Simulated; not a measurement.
Fm, 100 electrons, occupied as [Rn] 5f12 7s1 7p1 (not the ground configuration). All-electron calculation, non-relativistic Kohn-Sham, BLYP, spin-unpolarised, spherical densities, point nucleus; relativity is left out, which matters for an element this heavy. Program: a radial shooting solver on a logarithmic mesh with Libxc functionals.

Normalised radial functions P(r) = r R(r), r in bohr:

| r | 5d | 7s |
|---|---|---|
| 0.0009797 | 0.0000 | 0.0097 |
| 0.001159 | 0.0000 | 0.0113 |
| 0.001371 | 0.0000 | 0.0131 |
| 0.001622 | 0.0001 | 0.0150 |
| 0.001918 | 0.0001 | 0.0172 |
| 0.002269 | 0.0002 | 0.0197 |
| 0.002685 | 0.0003 | 0.0222 |
| 0.003176 | 0.0005 | 0.0249 |
| 0.003757 | 0.0008 | 0.0276 |
| 0.004444 | 0.0013 | 0.0302 |
| 0.005257 | 0.0020 | 0.0324 |
| 0.006219 | 0.0033 | 0.0340 |
| 0.007356 | 0.0052 | 0.0347 |
| 0.008702 | 0.0082 | 0.0341 |
| 0.01029 | 0.0129 | 0.0315 |
| 0.01218 | 0.0201 | 0.0267 |
| 0.0144 | 0.0310 | 0.0192 |
| 0.01704 | 0.0470 | 0.0088 |
| 0.02016 | 0.0702 | -0.0044 |
| 0.02384 | 0.1029 | -0.0194 |
| 0.02821 | 0.1475 | -0.0347 |
| 0.03337 | 0.2057 | -0.0477 |
| 0.03947 | 0.2779 | -0.0552 |
| 0.04669 | 0.3608 | -0.0535 |
| 0.05523 | 0.4461 | -0.0401 |
| 0.06534 | 0.5184 | -0.0145 |
| 0.07729 | 0.5548 | 0.0197 |
| 0.09143 | 0.5273 | 0.0538 |
| 0.1082 | 0.4105 | 0.0756 |
| 0.1279 | 0.1933 | 0.0731 |
| 0.1513 | -0.1065 | 0.0403 |
| 0.179 | -0.4317 | -0.0160 |
| 0.2118 | -0.6904 | -0.0748 |
| 0.2505 | -0.7802 | -0.1068 |
| 0.2963 | -0.6286 | -0.0891 |
| 0.3506 | -0.2355 | -0.0202 |
| 0.4147 | 0.3103 | 0.0722 |
| 0.4906 | 0.8547 | 0.1415 |
| 0.5803 | 1.2385 | 0.1458 |
| 0.6865 | 1.3650 | 0.0723 |
| 0.812 | 1.2413 | -0.0523 |
| 0.9606 | 0.9604 | -0.1756 |
| 1.136 | 0.6397 | -0.2454 |
| 1.344 | 0.3674 | -0.2309 |
| 1.59 | 0.1806 | -0.1310 |
| 1.881 | 0.0750 | 0.0300 |
| 2.225 | 0.0258 | 0.2130 |
| 2.632 | 0.0072 | 0.3776 |
| 3.114 | 0.0016 | 0.4920 |
| 3.683 | 0.0003 | 0.5387 |
| 4.357 | 0.0000 | 0.5184 |
| 5.154 | 0.0000 | 0.4429 |
| 6.097 | 0.0000 | 0.3350 |
| 7.212 | 0.0000 | 0.2228 |
| 8.532 | 0.0000 | 0.1287 |
| 10.09 | 0.0000 | 0.0637 |
| 11.94 | 0.0000 | 0.0265 |
| 14.12 | 0.0000 | 0.0090 |
| 16.71 | 0.0000 | 0.0024 |
| 19.76 | 0.0000 | 0.0005 |

5d: eigenvalue -141.48 eV, 2 radial nodes at r = 0.143, 0.378 bohr, <r> = 0.747 bohr, 90 % of the charge inside 1.08 bohr. 7s: eigenvalue -3.805 eV, 6 radial nodes at r = 0.0191, 0.0704, 0.171, 0.364, 0.760, 1.83 bohr, <r> = 4.46 bohr, 90 % of the charge inside 6.56 bohr.

The run behind this took 0.16 s of wall time on one thread (processor not recorded).
